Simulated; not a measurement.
Born–Oppenheimer molecular dynamics of CH₆AlClO (10 atoms, charge 0, multiplicity 1). It starts from a rough guess of a transition structure, not a stationary point.

Method: UKS PBE0/STO-3G.

```
ensemble                      : NVE (velocity Verlet)
time step                     : 0.5 fs
steps asked                   : 150
starting velocities drawn for : 300 K
seed                          : 43623
```

Frames 0.5 fs apart, positions in Å.

Velocities at 40.0 fs (Å/ps):

```
Al -5.44 3.02 -3.53
Cl -7.02 -8.17 -0.71
H 32.04 -9.71 3.58
H 2.10 25.60 1.83
H 63.42 -4.06 10.87
O 17.53 -2.57 14.96
C -0.36 12.34 -10.00
H 19.06 6.59 -3.25
H 8.96 68.15 -28.39
H -6.90 13.64 16.76
```

```xyz
10
Properties=species:S:1:pos:R:3 time_fs=40.0 energy_less_start_eV=-1.228 T=1486
Al -1.522 -0.351 -0.127
Cl -1.047 -2.246 0.314
H -1.857 -0.165 -1.596
H -2.240 0.423 1.005
H 0.282 -1.338 0.592
O 0.258 -0.180 0.385
C 1.251 0.825 -0.132
H 1.715 0.478 -1.076
H 2.011 0.981 0.619
H 0.731 1.740 -0.316
10
Properties=species:S:1:pos:R:3 time_fs=40.5 energy_less_start_eV=-1.303 T=1559
Al -1.525 -0.349 -0.129
Cl -1.051 -2.251 0.314
H -1.840 -0.170 -1.594
H -2.238 0.435 1.005
H 0.316 -1.336 0.597
O 0.267 -0.181 0.392
C 1.251 0.831 -0.137
H 1.724 0.482 -1.078
H 2.017 1.015 0.605
H 0.727 1.749 -0.307
10
Properties=species:S:1:pos:R:3 time_fs=41.0 energy_less_start_eV=-1.401 T=1653
Al -1.528 -0.347 -0.131
Cl -1.054 -2.255 0.314
H -1.823 -0.175 -1.591
H -2.236 0.446 1.003
H 0.353 -1.326 0.599
O 0.276 -0.183 0.400
C 1.251 0.836 -0.142
H 1.734 0.485 -1.079
H 2.024 1.050 0.594
H 0.720 1.760 -0.300
10
Properties=species:S:1:pos:R:3 time_fs=41.5 energy_less_start_eV=-1.514 T=1762
Al -1.530 -0.345 -0.132
Cl -1.058 -2.260 0.314
H -1.806 -0.179 -1.587
H -2.233 0.454 0.998
H 0.392 -1.308 0.599
O 0.284 -0.184 0.407
C 1.250 0.841 -0.147
H 1.743 0.489 -1.080
H 2.033 1.084 0.583
H 0.712 1.773 -0.293
10
Properties=species:S:1:pos:R:3 time_fs=42.0 energy_less_start_eV=-1.629 T=1873
Al -1.533 -0.342 -0.134
Cl -1.061 -2.265 0.314
H -1.788 -0.183 -1.584
H -2.230 0.461 0.991
H 0.434 -1.283 0.596
O 0.293 -0.185 0.414
C 1.250 0.845 -0.152
H 1.752 0.493 -1.081
H 2.042 1.117 0.573
H 0.701 1.786 -0.288
10
Properties=species:S:1:pos:R:3 time_fs=42.5 energy_less_start_eV=-1.734 T=1973
Al -1.536 -0.339 -0.136
Cl -1.065 -2.271 0.313
H -1.770 -0.187 -1.582
H -2.226 0.467 0.981
H 0.477 -1.251 0.591
O 0.302 -0.186 0.422
C 1.249 0.848 -0.156
H 1.759 0.498 -1.082
H 2.052 1.150 0.564
H 0.689 1.800 -0.284
10
Properties=species:S:1:pos:R:3 time_fs=43.0 energy_less_start_eV=-1.813 T=2049
Al -1.539 -0.335 -0.137
Cl -1.068 -2.277 0.313
H -1.752 -0.190 -1.580
H -2.221 0.471 0.970
H 0.522 -1.214 0.583
O 0.311 -0.187 0.429
C 1.249 0.852 -0.160
H 1.765 0.503 -1.083
H 2.061 1.180 0.554
H 0.677 1.812 -0.280
10
Properties=species:S:1:pos:R:3 time_fs=43.5 energy_less_start_eV=-1.854 T=2088
Al -1.542 -0.332 -0.138
Cl -1.072 -2.283 0.313
H -1.734 -0.192 -1.581
H -2.216 0.474 0.957
H 0.569 -1.173 0.574
O 0.319 -0.188 0.436
C 1.249 0.855 -0.164
H 1.770 0.509 -1.084
H 2.068 1.208 0.545
H 0.664 1.821 -0.279
10
Properties=species:S:1:pos:R:3 time_fs=44.0 energy_less_start_eV=-1.853 T=2088
Al -1.545 -0.328 -0.140
Cl -1.076 -2.289 0.314
H -1.716 -0.194 -1.583
H -2.211 0.477 0.943
H 0.617 -1.132 0.563
O 0.328 -0.188 0.443
C 1.248 0.858 -0.167
H 1.773 0.515 -1.085
H 2.074 1.233 0.534
H 0.651 1.827 -0.278
10
Properties=species:S:1:pos:R:3 time_fs=44.5 energy_less_start_eV=-1.824 T=2062
Al -1.548 -0.324 -0.141
Cl -1.079 -2.295 0.314
H -1.698 -0.194 -1.587
H -2.206 0.479 0.928
H 0.668 -1.093 0.551
O 0.337 -0.187 0.449
C 1.248 0.861 -0.170
H 1.775 0.521 -1.086
H 2.077 1.256 0.523
H 0.639 1.829 -0.279
10
Properties=species:S:1:pos:R:3 time_fs=45.0 energy_less_start_eV=-1.802 T=2043
Al -1.550 -0.320 -0.142
Cl -1.083 -2.302 0.314
H -1.679 -0.193 -1.593
H -2.202 0.482 0.913
H 0.722 -1.060 0.539
O 0.345 -0.185 0.456
C 1.248 0.865 -0.173
H 1.775 0.527 -1.088
H 2.078 1.275 0.511
H 0.628 1.826 -0.281
10
Properties=species:S:1:pos:R:3 time_fs=45.5 energy_less_start_eV=-1.821 T=2061
Al -1.553 -0.316 -0.142
Cl -1.087 -2.308 0.314
H -1.661 -0.192 -1.601
H -2.198 0.485 0.898
H 0.781 -1.034 0.527
O 0.353 -0.183 0.462
C 1.248 0.869 -0.175
H 1.774 0.533 -1.090
H 2.076 1.290 0.498
H 0.618 1.819 -0.285
```

Of the whole run (75 fs, mean temperature of the second half 1583 K): The conserved energy stayed within 1.3 meV per atom of its start (net change -0.12 meV per atom), so the integration is sound. The system heated up, since it started high on the potential surface and ran downhill. A run of 0.075 ps of so small a system gives no equilibrium averages. The orbitals stay closed-shell, which can raise the energy where a bond breaks towards radicals; this wasn't checked here. Limits of this set-up: minimal basis.

Time of the run: 6.9 min on 1 thread of Arm Neoverse V1, on a shared host, peak memory 0.12 GiB.
